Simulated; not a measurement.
Task: Pa20+, 71 electrons, occupied as [Xe] 4f14 5d3 (the NIST ground configuration). Method: scalar-relativistic Kohn-Sham, PBEsol, spin-polarised, spherical densities, finite nucleus; open shells are filled with parallel spins first (spin-orbit coupling, left out, can overturn this in heavy ions); Fermi nuclear charge, rms radius 5.6995 fm; computed with a radial shooting solver on a logarithmic mesh with Libxc functionals. Some entries of the table are withheld. Estimate them.

orbital  occ.  eigenvalue (eV)  <r^2> (bohr^2)
1s up       1        -113292.7       0.0002703
1s down     1        -113292.7       0.0002703
2s up       1        -21454.75        0.004042
2s down     1        -21453.97        0.004042
2p up       3        -17978.62        0.003591
2p down     3        -17977.96        0.003591
3s up       1        -5717.444         0.02587
3s down     1        -5717.076         0.02587
3p up       3        -4748.878         0.02760
3p down     3        -4748.482         0.02760
3d up       5        -3892.149         0.02295
3d down     5        -3891.550         0.02295
4s up       1        -1759.180          0.1193
4s down     1        -1758.458          0.1193
4p up       3        -1441.232          0.1385
4p down     3        -1440.530          0.1384
4d up       5        -1115.979          0.1505
4d down     5        -1115.141          0.1503
4f up       7              (1)          0.1488
4f down     7              (2)          0.1483
5s up       1              (3)          0.4818
5s down     1              (4)          0.4796
5p up       3        -588.6399          0.5823
5p down     3        -584.1356          0.5805
5d up       3        -472.6135             (5)
5d down     0        -467.8472             (6)

Result: 
(1) 4f up eigenvalue (eV): -769.8284
(2) 4f down eigenvalue (eV): -768.9080
(3) 5s up eigenvalue (eV): -693.8759
(4) 5s down eigenvalue (eV): -689.9484
(5) 5d up <r^2> (bohr^2): 0.7170
(6) 5d down <r^2> (bohr^2): 0.7171

The calculation behind this took 0.25 s of wall time on one thread (processor not recorded).
